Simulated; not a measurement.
A set of 12 reactions (atomization), with CCSD(T)/CBS values in kJ/mol:

| reaction | ΔE |
| --- | --- |
| `[I][SnH2][I]` → 2 H• + 2 I• + Sn• | 1069.9 |
| `[BH2][GeH2][SiH2][SiH3]` → B• + Ge• + 9 H• + 2 Si• | 3740.5 |
| `C[O][SnH]([OH])[Br]` → Br• + C• + 5 H• + 2 O• + Sn• | 3362.1 |
| `C[NH][Sn]([NH]C)([NH]C)[NH]C` → 4 C• + 16 H• + 4 N• + Sn• | 8947.8 |
| `C[SiH](F)N[SiH](Cl)Cl` → C• + 2 Cl• + F• + 6 H• + N• + 2 Si• | 4818.0 |
| `C[B]([SiH3])[SnH3]` → B• + C• + 9 H• + Si• + Sn• | 3954.2 |
| `CS[SiH2]BO` → B• + C• + 7 H• + O• + S• + Si• | 4241.8 |
| `[CH3][Ge]([CH3])([CH3])[Br]` → Br• + 3 C• + Ge• + 9 H• | 5067.1 |
| `[SiH2]1[SiH2][GeH2][SiH2][SiH2][GeH2]1` → 2 Ge• + 12 H• + 4 Si• | 5177.8 |
| `P[SiH2]Cl` → Cl• + 4 H• + P• + Si• | 1979.9 |
| `C[O][GeH]([Cl])[O][SiH3]` → C• + Cl• + Ge• + 7 H• + 2 O• + Si• | 4524.7 |
| `[SiH3]C1(I)B[SiH2]1` → B• + C• + 6 H• + I• + 2 Si• | 3409.2 |

Calculated with an electronic-structure code (gas phase, PBE0-D4/def2-TZVP geometries, no zero-point term in ΔE). CBS: MP2 limit from def2 TZ/QZ plus the TZ coupled-cluster correction, frozen cores. This one scheme is used for every species, atoms too. DFT in def2-TZVPP. B3LYP here is the variant with VWN-RPA as its local correlation; programs differ in this. No spin–orbit coupling; open shells (•) take unrestricted orbitals. Spin–orbit coupling would lower the free atoms: a little for B, C, Cl, F, O, S, Si; clearly for Br, Ge; strongly for I, Sn. Elements past krypton have def2 core potentials. For Br, Ge, I, Sn outer-core shells are correlated without core-valence functions, so the limit isn't a true one: a few kJ/mol of doubt a bond, and 10 to 20 or more in all where bonds break to atoms. Scalar relativity is left out up to krypton. Each species was taken in one conformer, which may not be the lowest.

**Question.** Give the mean, mean absolute and largest difference (level minus CCSD(T)/CBS, kJ/mol) for: PBE-D4, r2SCAN-D4, ωB97X-V, ωB97M-V, B2PLYP, PBE0, B3LYP, HF/def2-TZVPP, SCS-MP2/def2-TZVPP, CCSD/def2-TZVPP, HF/def2-QZVPP, SCS-MP2/def2-QZVPP, MP2/CBS(def2), CCSD/CBS(def2). (Best estimate.)

**Answer.** Computed: 
| level | mean | mean absolute | largest |
| --- | --- | --- | --- |
| PBE-D4 | 13.9 | 43.5 | 167.7 |
| r2SCAN-D4 | -8.7 | 18.2 | -68.9 |
| ωB97X-V | 12.2 | 22.9 | 45.8 |
| ωB97M-V | -13.9 | 23.1 | -58.8 |
| B2PLYP | -78.2 | 78.2 | -138.9 |
| PBE0 | -60.4 | 60.4 | -124.8 |
| B3LYP | -80.5 | 80.5 | -154.8 |
| HF/def2-TZVPP | -1138.2 | 1138.2 | -2778.3 |
| SCS-MP2/def2-TZVPP | -87.9 | 87.9 | -167.2 |
| CCSD/def2-TZVPP | -172.3 | 172.3 | -406.6 |
| HF/def2-QZVPP | -1132.3 | 1132.3 | -2760.8 |
| SCS-MP2/def2-QZVPP | -11.3 | 21.4 | -63.3 |
| MP2/CBS(def2) | 23.6 | 51.8 | 105.0 |
| CCSD/CBS(def2) | -57.9 | 57.9 | -140.3 |

The largest T1 diagnostic in the set is 0.014, for B• (customary mark 0.045).

CCSD(T)/CBS is a level of theory with its own doubt, and the functionals carry their triple-zeta basis error, so these figures describe this set and don't rank the functionals.

Wall times of runs on species here (5 to 25 atoms): PBE-D4/def2-TZVPP single point (12 runs), 1.7 to 12 s each on 2 to 6 threads, plus one NVIDIA H100 GPU for 5 of the runs; r2SCAN-D4/def2-TZVPP single point (12 runs), 2.1 to 12 s each on 2 to 6 threads, plus one NVIDIA H100 GPU for 5 of the runs; wB97X-V/def2-TZVPP single point (12 runs), 4 to 18 s each on 2 to 6 threads, plus one NVIDIA H100 GPU for 5 of the runs; MP2/def2-QZVPP single point (12 runs), 6.5 to 41 s each on 2 to 6 threads, plus one NVIDIA H100 GPU for 6 of the runs; CCSD(T)/def2-TZVPP single point (12 runs), 5.5 s to 5.5 min each on 2 to 6 threads, plus one NVIDIA H100 GPU for 6 of the runs; PBE0-D4/def2-TZVP vibrational analysis (4 runs), 34 s to 2.4 min each on 2 to 4 threads, plus one NVIDIA H100 GPU for one of the runs. They ran on various AMD EPYC and Arm Neoverse processors (where recorded). Some hosts and some GPUs were shared with other jobs. The program was a development build.
